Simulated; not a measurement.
A set of 12 reactions (redistribution), with CCSD(T)/CBS values in kJ/mol:

```csv
reaction,ΔE
`C[Si](C)(O)[SiH3]` + `[OH][Ga]([SH])[SH]` → `C[SiH](O)[SiH3]` + `C[O][Ga]([SH])[SH]`,107.0
`CCBO` + `[CH3][AlH][C](=N)[SeH]` → `CCB[SeH]` + `[CH3][AlH][C](=N)O`,41.6
`CC1=CC(C(F)(F)F)=[O+][Ti-]([OH])([F])([F])[O]1` + `[F][Ti]([F])([Cl])[Cl]` → `CC1=CC(C(F)(F)F)=[O+][Ti-]([F])([F])([F])[O]1` + `[OH][Ti]([F])([Cl])[Cl]`,-9.4
`CC1=CC(C(F)(F)F)=[O+][Ti-]([OH])([F])([F])[O]1` + `[F][Ti]([Cl])([Cl])[Cl]` → `[OH][Ti]([F])([F])[F]` + `CC1=CC(C(F)(F)F)=[O+][Ti-]([Cl])([Cl])([Cl])[O]1`,6.9
`[F][AlH][O][SiH3]` + `C[O][GeH2][OH]` → `C[O][Al]([F])[O][SiH3]` + `[OH][GeH3]`,-84.3
`BO[SiH2][GeH2][F]` + `S[CH2][GeH3]` → `[F][GeH2][CH2][GeH3]` + `BO[SiH2]S`,-123.3
`[SiH3]NP` + `BO[SiH2]SC` → `BO[SiH2]S[SiH3]` + `CNP`,16.9
`BC(F)BC` + `F[SiH2]O[SiH2][SiH3]` → `CBO[SiH2][SiH3]` + `BC(F)[SiH2]F`,13.9
`[CH3][Ga]([CH3])[NH2]` + `ClB[CH2][SnH3]` → `[CH3][Ga]([CH3])[BH]Cl` + `N[CH2][SnH3]`,208.3
`B/C=C(\F)[SiH3]` + `C[Si](C)(N)O` → `B[Si](C)(N)O` + `C/C=C(\F)[SiH3]`,93.6
`[BH2][GaH2]` + `NC(O)BF` → `O[BH][GaH2]` + `NCBF`,-205.3
`FB(S)O[SiH3]` + `CB([SiH3])[SiH3]` → `[SiH3]B([SiH3])[SiH3]` + `COB(F)S`,189.7
```

Gas-phase electronic energies from the program, PBE0-D4/def2-TZVP geometries. CCSD(T)/CBS is the MP2 limit (def2-TZVPP, def2-QZVPP) plus CCSD(T) − MP2 in def2-TZVPP, frozen cores. This one scheme is used for every species. Double bonds are as drawn, so ΔE can hold a change between cis and trans. DFT in def2-TZVPP. B3LYP here is the variant with VWN-RPA as its local correlation; programs differ in this. def2 core potentials past Kr. For Ga, Ge, Se, Sn, Ti outer-core shells are correlated without core-valence functions, which leaves a few kJ/mol of doubt a bond. Scalar relativity is left out up to krypton. Each species was taken in one conformer, which may not be the lowest.

(1) Give the mean, mean absolute and largest difference (level minus CCSD(T)/CBS, kJ/mol) for: PBE-D4, r2SCAN-D4, PBE0-D4, B3LYP-D4, B2PLYP, PBE, B3LYP, HF/def2-TZVPP, MP2/def2-TZVPP, SCS-MP2/def2-TZVPP, CCSD/def2-TZVPP, HF/def2-QZVPP, MP2/def2-QZVPP, HF/CBS(def2). (Estimate.)

The largest T1 diagnostic in the set is 0.024, for `[F][Ti]([Cl])([Cl])[Cl]` (customary mark 0.02).

CCSD(T)/CBS is a level of theory with its own doubt, and the functionals carry their triple-zeta basis error, so these figures describe this set and don't rank the functionals.

## Answers

(1) The program gave:
```csv
level,mean,mean absolute,largest
PBE-D4,-3.4,8.3,-20.7
r2SCAN-D4,-0.1,3.0,5.6
PBE0-D4,-3.2,5.3,-12.9
B3LYP-D4,-0.9,4.1,12.8
B2PLYP,0.0,2.3,-5.9
PBE,-3.5,8.3,-20.8
B3LYP,-1.0,4.3,13.0
HF/def2-TZVPP,-1.0,6.2,-18.8
MP2/def2-TZVPP,1.6,4.5,10.4
SCS-MP2/def2-TZVPP,1.0,2.6,6.8
CCSD/def2-TZVPP,-0.8,1.8,-5.1
HF/def2-QZVPP,-0.4,6.5,-19.0
MP2/def2-QZVPP,2.1,5.2,12.9
HF/CBS(def2),-0.3,6.5,-19.1
```

Wall-clock times of runs on species here (5 to 19 atoms): PBE-D4/def2-TZVPP single point (47 runs), 0.4 to 9.5 s each on 2 to 11 threads, plus one NVIDIA H100 GPU for 7 of the runs; r2SCAN-D4/def2-TZVPP single point (47 runs), 0.75 to 9.5 s each on 2 to 11 threads, plus one NVIDIA H100 GPU for 7 of the runs; CCSD(T)/def2-QZVPP single point (3 runs), 15 to 29 s each on 2 to 4 threads, plus one NVIDIA H100 GPU for 2 of the runs; PBE0-D4/def2-TZVP vibrational analysis (27 runs), 11 s to 4.1 min each on 2 to 4 threads, plus one NVIDIA H100 GPU for one of the runs. They ran on various AMD EPYC, Arm Neoverse and Intel Xeon processors (where recorded). Some hosts and some GPUs were shared, and the program was a development build.
